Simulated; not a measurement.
Reaction (ligand exchange at the Si–O bond): `[SiH3][O][Al]([SH])[SH]` + `O=C[TeH]` → `O=C[Te][SiH3]` + `[OH][Al]([SH])[SH]`

Program: an electronic-structure code. Geometries: PBE0-D4/def2-TZVP. ΔE: electronic, gas phase. CCSD(T)/CBS adds triple-zeta CCSD(T) − MP2 to the extrapolated MP2 energy (def2 sets, frozen cores). DFT in def2-TZVPP. def2 core potentials past Kr. For Te outer-core shells are correlated without core-valence functions, which leaves a few kJ/mol of doubt a bond. One conformer a species, not always the lowest.

`[SiH3][O][Al]([SH])[SH]`:

Cartesian coordinates in Å:
```
Si 0.072 -1.060 -1.545
O 0.106 -0.107 -0.229
Al -0.036 0.809 1.166
S 1.481 2.273 1.681
S -1.733 0.561 2.498
H -1.274 -1.675 -1.698
H 1.083 -2.141 -1.411
H 0.375 -0.257 -2.758
H 2.196 1.987 0.579
H -2.270 -0.390 1.715
```

`O=C[TeH]`:

Z-matrix (Å, degrees):
```
C
O 1 1.188
Te 1 2.145 2 123.5
H 1 1.106 2 123.6 3 -180.0
H 3 1.658 1 91.4 2 -180.0
```

`O=C[Te][SiH3]`:

Cartesian coordinates in Å:
```
O -0.611 -2.963 0.598
C -0.363 -1.811 0.467
Te -0.331 -0.812 -1.450
Si 0.269 1.370 -0.407
H -0.123 -1.127 1.305
H 0.354 1.085 1.052
H -0.773 2.394 -0.662
H 1.577 1.863 -0.903
```

`[OH][Al]([SH])[SH]`:

```xyz
7

O     0.839    0.706    1.741
Al    0.126    0.080    0.349
S    -1.051   -1.726    0.626
S     0.411    1.073   -1.572
H     1.383    1.490    1.779
H    -1.373   -1.806   -0.676
H    -0.336    0.183   -2.246
```

```tsv
level	ΔE (kcal/mol)
PBE0-D4	9.4
PBE0	9.6
SCS-MP2/def2-TZVPP	14.2
HF/def2-QZVPP	19.9
```

What does CCSD(T)/CBS give? (Estimate.)

Computed: +11.6 kcal/mol. The listed levels differ from it by -2.2, -2.0, 2.6, 8.3 kcal/mol.

Largest T1 diagnostic among the species: 0.016.

In def2-TZVPP, CCSD(T) changes the Hartree–Fock value by −6.2 kcal/mol (the triples alone add −1.3 kcal/mol) and MP2 changes it by −7.6 kcal/mol. From PBE to PBE0 (25 % exact exchange), in def2-TZVPP and without D4, ΔE moves by +1.6 kcal/mol.

CCSD(T)/CBS has its own doubt, a few kJ/mol and more with outer-core shells, so smaller differences from it don't rank the levels.

Wall times of runs on species here (5 to 10 atoms): PBE0-D4/def2-TZVPP single point (4 runs), 1.2 to 4.3 s each; MP2/def2-QZVPP single point (4 runs), 7 to 22 s each; PBE0-D4/def2-TZVP relaxation (4 runs), 11 to 97 s each; PBE0-D4/def2-TZVP vibrational analysis (3 runs), 34 s to 2.7 min each; CCSD(T)/def2-TZVPP single point (4 runs), 22 s to 2.6 min each. They ran on 2 to 4 threads of Arm Neoverse V1 or Arm Neoverse V2 (where recorded). Some hosts were shared, so the times are rough. The program was a development build.
